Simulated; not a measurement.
Consider the substitution at a C–O bond: `CBBOC` + `[O]=[Mo](=[O])([OH])[F]` → `C[O][Mo](=[O])(=[O])[F]` + `CBBO`.

Calculated with an electronic-structure code (gas phase, PBE0-D4/def2-TZVP geometries, no zero-point term in ΔE). CBS: MP2 limit from def2 TZ/QZ plus the TZ coupled-cluster correction, frozen cores. DFT in def2-TZVPP. def2 core potentials past Kr. For Mo outer-core shells are correlated without core-valence functions, which leaves a few kJ/mol of doubt a bond. One conformer a species, not always the lowest.

`CBBOC`:

Z-matrix (Å, degrees):
```
C
B 1 1.562
H 1 1.094 2 112.9
H 1 1.091 2 116.5 3 -128.1
H 1 1.102 2 105.1 3 113.4
B 2 1.684 1 125.2 3 136.1
H 2 1.207 1 116.0 3 -41.0
O 6 1.349 2 128.4 1 91.3
H 6 1.210 2 117.8 1 -89.0
C 8 1.410 6 122.0 2 -0.3
H 10 1.092 8 109.1 6 123.1
H 10 1.096 8 111.8 6 2.6
H 10 1.092 8 109.3 6 -118.2
```

`[O]=[Mo](=[O])([OH])[F]`:

```xyz
6

O     1.318   -1.353   -0.406
Mo    0.356    0.003   -0.255
O    -0.503    0.184   -1.675
O    -0.815   -0.251    1.168
F     1.405    1.491    0.033
H    -1.760   -0.074    1.135
```

`C[O][Mo](=[O])(=[O])[F]`:

```xyz
9

C    -0.201   -1.231    0.942
O    -0.292   -0.534   -0.281
Mo    0.140    1.126   -0.937
O     0.717    2.064    0.322
O    -1.239    1.860   -1.539
F     1.418    0.975   -2.264
H    -1.209   -1.448    1.301
H     0.336   -0.642    1.689
H     0.329   -2.170    0.768
```

`CBBO`:

```xyz
10

C     1.308   -0.325   -0.639
B     0.364    0.075    0.538
B    -1.298   -0.176    0.560
O    -2.285    0.648    0.118
H     2.280   -0.705   -0.315
H     0.885   -0.989   -1.395
H     1.533    0.630   -1.143
H     0.889    0.580    1.499
H    -1.707   -1.216    1.025
H    -1.968    1.478   -0.248
```

Task: Is it downhill or uphill in electronic energy at CCSD(T)/CBS, and by how much? (Best estimate.)

Result: The calculation gave: Downhill: ΔE = -0.07 eV.

Task: What do these levels give: PBE-D4, B97M-V, PBE0-D4, ωB97X-V, MP2/CBS(def2), CCSD/CBS(def2)? (Best estimate.)

Result: The calculation gave: PBE-D4 -0.07, B97M-V -0.07, PBE0-D4 -0.07, ωB97X-V -0.05, MP2/CBS(def2) -0.10, CCSD/CBS(def2) -0.06 eV.

Largest T1 diagnostic among the species: 0.025, so the coupled-cluster value is less sure than usual.

At CCSD(T), def2-SVP lies −0.09 eV from the extrapolated value and def2-TZVPP −0.00 eV. Leaving LDA and LC-ωPBE aside and taking each functional with its dispersion term where it has one, the values, not all of them listed here, spread over 0.05 eV, from B2PLYP to ωB97M-V. LDA lies +0.03 eV from PBE without D4.

Wall times of runs on species here (6 to 13 atoms): LC-wPBE/def2-TZVPP single point (3 runs), 2.4 to 3 s each; PBE0-D4/def2-TZVPP single point (4 runs), 2.2 to 3.7 s each; wB97X-V/def2-TZVPP single point (4 runs), 7 to 11 s each; B97M-V/def2-TZVPP single point (4 runs), 8 to 12 s each; PBE0-D4/def2-TZVP relaxation (4 runs), 25 to 48 s each; CCSD(T)/def2-TZVPP single point (4 runs), 70 s to 8.4 min each. They ran on 2 to 4 threads of various Arm Neoverse processors (where recorded). Some hosts were shared, so the times are rough. The program was a development build.
